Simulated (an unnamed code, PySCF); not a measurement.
Energy difference R1 → P1 + P2, each structure at its B3LYP-D3(BJ)/def2-TZVP stationary point, reached from a drawn start (curvature not checked).
R1, Cl4H3NSi (SMILES Cl[Si](Cl)(Cl)Cl.N) (charge 0, multiplicity 1):
```xyz
9

Si    -0.00008    -0.00010    -1.58432
N     -0.00019     0.00000     1.76346
H      0.41249     0.84973     2.13109
H     -0.94142    -0.06761     2.13343
H      0.52984    -0.78145     2.13218
Cl    -0.00007    -0.00034    -3.62931
Cl     1.93639     0.14646    -0.98205
Cl    -1.09548     1.60353    -0.98220
Cl    -0.84159    -1.75033    -0.98228
```
P1: Cl3H2NSi (SMILES N[Si](Cl)(Cl)Cl), charge 0, multiplicity 1.
P2, HCl (SMILES Cl) (charge 0, multiplicity 1):
```tsv
atom	x (Å)	y (Å)	z (Å)
Cl	0.0000	0.0000	0.6410
H	0.0000	0.0000	-0.6410
```

P less R. No zero-point or thermal terms. One arrangement of each flexible species, with no search for the lowest. No counterpoise correction.

Correlated levels freeze the cores.

Programs: unnamed code; PySCF for the D3/D4 terms. Each number belongs to the level named beside it.

```csv
level,reaction energy (kcal/mol)
HF/aug-cc-pV(D+d)Z,3.08
HF/aug-cc-pV(T+d)Z,2.26
B97M-V/def2-TZVPPD,8.75
B3LYP-D3(BJ)/def2-TZVPPD,7.82
BHLYP/def2-TZVPPD,4.41
MP2/aug-cc-pV(T+d)Z,8.03
SCS-MP2/aug-cc-pV(D+d)Z,?
CCSD/aug-cc-pV(D+d)Z,?
CCSD(T)/aug-cc-pV(D+d)Z,?
```

Problem. Some entries are withheld; supply them.

Solution. 
- SCS-MP2/aug-cc-pV(D+d)Z, reaction energy (kcal/mol): 6.86
- CCSD/aug-cc-pV(D+d)Z, reaction energy (kcal/mol): 6.14
- CCSD(T)/aug-cc-pV(D+d)Z, reaction energy (kcal/mol): 6.88
